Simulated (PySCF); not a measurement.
CH5GaO, SMILES [CH3][GaH][OH]. Atoms are numbered in the order given.

```xyz
8

Ga    -0.3325     0.0648     0.0000
H     -1.8640     0.4199     0.0000
C      0.5253    -1.6892     0.0000
H      0.2261    -2.2692     0.8870
H      1.6188    -1.5776     0.0000
H      0.2261    -2.2692    -0.8870
O      0.8174     1.4390     0.0000
H      0.4090     2.3100     0.0000
```
Charge 0, spin multiplicity 1.

Geometry optimised at PBE0-D3(BJ)/def2-SVP. The values are those of a single conformer.

Computed with PySCF with r2SCAN/def2-TZVPD.

Mulliken values depend strongly on the basis, most of all with diffuse functions as here. Atomic charges (e):

```json
[
 {"atom": "Ga1", "meta-Löwdin": "(withheld)", "Mulliken": "0.55", "IAO": "0.84"},
 {"atom": "H2", "meta-Löwdin": "-0.10", "Mulliken": "-0.21", "IAO": "-0.16"},
 {"atom": "C3", "meta-Löwdin": "(withheld)", "Mulliken": "-0.74", "IAO": "-0.76"},
 {"atom": "H4", "meta-Löwdin": "0.13", "Mulliken": "0.21", "IAO": "0.16"},
 {"atom": "H5", "meta-Löwdin": "0.13", "Mulliken": "0.21", "IAO": "0.16"},
 {"atom": "H6", "meta-Löwdin": "0.13", "Mulliken": "0.21", "IAO": "0.16"},
 {"atom": "O7", "meta-Löwdin": "(withheld)", "Mulliken": "-0.50", "IAO": "-0.77"},
 {"atom": "H8", "meta-Löwdin": "0.33", "Mulliken": "0.27", "IAO": "0.36"}
]
```

Task: Some entries are withheld; supply them. (Estimate from the structure and the level; the computed values follow.)

Result: 
- Ga1, meta-Löwdin: 0.66
- C3, meta-Löwdin: -0.58
- O7, meta-Löwdin: -0.72
